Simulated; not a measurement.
Relaxation of C$_{2}$H$_{10}$FNSi (15 atoms, charge 0, multiplicity 1), to a largest force component of 0.03 eV/Å in at most 50 steps.

Level of theory: RKS PBE-D4/def2-SVP.

```xyz
15
Properties=species:S:1:pos:R:3:forces:R:3
Si 0.495 0.902 0.150 0.24 0.13 0.19
N 0.215 -2.214 0.325 -0.02 -0.46 -0.11
C 0.287 0.457 -1.665 -0.01 -0.01 -0.02
C -1.062 0.710 1.198 -0.02 -0.01 0.05
H 0.920 2.342 0.217 0.03 0.07 -0.01
H 0.696 -1.755 1.101 0.03 0.07 0.05
F 1.787 0.116 0.861 -0.27 0.14 -0.17
H 0.778 -2.024 -0.512 -0.06 -0.02 0.07
H -0.695 -1.762 0.199 0.03 -0.02 0.01
H -0.184 1.321 -2.181 0.02 0.01 -0.02
H -0.345 -0.432 -1.850 -0.01 0.00 0.03
H 1.273 0.279 -2.141 0.01 0.06 0.00
H -1.612 1.675 1.221 0.02 -0.04 -0.02
H -0.796 0.457 2.247 0.01 0.04 -0.05
H -1.757 -0.072 0.831 0.00 0.04 0.00
```

Q: Where does it end, and by what steps?

A: The run converged. After 12 steps the energy has fallen by 0.184 eV; H8 moved furthest, 0.77 Å.

| step | energy less start (eV) | largest force component (eV/Å) | accepted |
| --- | --- | --- | --- |
| 0 | 0.0000 | 0.459 | yes |
| 1 | -0.0746 | 0.263 | yes |
| 2 | -0.1084 | 0.234 | yes |
| 3 | -0.1220 | 0.653 | yes |
| 4 | -0.1087 | 1.070 | no |
| 5 | -0.1472 | 0.298 | yes |
| 6 | -0.1581 | 0.293 | yes |
| 7 | -0.1759 | 0.048 | yes |
| 8 | -0.1736 | 0.401 | no |
| 9 | -0.1797 | 0.171 | yes |
| 10 | -0.1837 | 0.063 | yes |
| 11 | -0.1841 | 0.036 | yes |
| 12 | -0.1844 | 0.018 | yes |

```xyz
15
Properties=species:S:1:pos:R:3
Si 0.518 1.128 0.223
N 0.275 -2.670 0.247
C 0.331 0.601 -1.565
C -1.078 0.973 1.195
H 1.081 2.518 0.336
H 0.870 -1.925 0.635
F 1.637 0.123 0.925
H 0.439 -2.660 -0.769
H -0.696 -2.356 0.376
H -0.451 1.195 -2.081
H 0.038 -0.469 -1.594
H 1.281 0.717 -2.125
H -1.841 1.680 0.809
H -0.915 1.201 2.268
H -1.489 -0.054 1.119
```

Run time: 33 s on 4 threads of Arm Neoverse N1, with other jobs on the host, peak memory 0.17 GiB.
